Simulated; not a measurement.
## Which is lower?

Two relaxed structures of C$_{3}$H$_{4}$Si, singlet (PBE0-D4/def2-TZVP; forces vanish, vibrations not checked).

A:

```csv
atom,x (Å),y (Å),z (Å)
C1,1.3503,1.9416,-0.6366
C2,0.7141,1.0570,-0.1170
Si3,-0.2266,-0.2448,0.6963
C4,-0.9879,-1.5048,-0.1482
H5,1.9111,2.7203,-1.1014
H6,-0.2678,-0.1053,2.1633
H7,-0.9457,-1.5897,-1.2272
H8,-1.5475,-2.2742,0.3707
```

B:

```tsv
atom	x (Å)	y (Å)	z (Å)
C1	1.2375	1.7818	-0.5652
C2	0.6067	0.9091	-0.0188
Si3	-0.9149	-1.4009	-0.1906
C4	-0.1258	-0.1049	0.6127
H5	1.7935	2.5514	-1.0444
H6	-0.1956	-0.0606	1.6974
H7	-0.8897	-1.5645	-1.6567
H8	-1.6607	-2.4159	0.5791
```

Basis: def2-TZVPP; cores frozen in the correlated methods. B3LYP uses VWN-RPA correlation.

(1) Which structure is lower at CCSD(T), and by how much? (An estimate is asked for; the value comes from the calculation.)

T1 diagnostic: at most 0.016. The restricted Hartree–Fock reference is unstable towards an unrestricted one at one or more of these structures.

Answers

(1) By the calculation: A, by 0.394 eV (electronic energy, against the other). By their contacts, A is C₃H₄Si (C#C[SiH]=C) and B is C₃H₄Si (C#CC=[SiH2]).

All methods give the same order:

| method | E(B) − E(A) (eV) |
| --- | --- |
| PBE-D4 | 0.241 |
| r2SCAN-D4 | 0.308 |
| PBE0-D4 | 0.268 |
| B3LYP-D4 | 0.298 |
| wB97M-V | 0.381 |
| HF | 0.398 |
| MP2 | 0.376 |
| CCSD | 0.401 |
| CCSD(T) | 0.394 |

For scale, one of the runs: CCSD(T)/def2-TZVPP, 191 basis functions, launched by `dft run in.yaml --threads 2 --pin off --events-out ev --progress --plain --max-ram 4352MiB`. Time: 38 s of wall clock on 2 CPU threads of an Arm Neoverse V2; the host was shared. Peak host memory: 2 GiB.
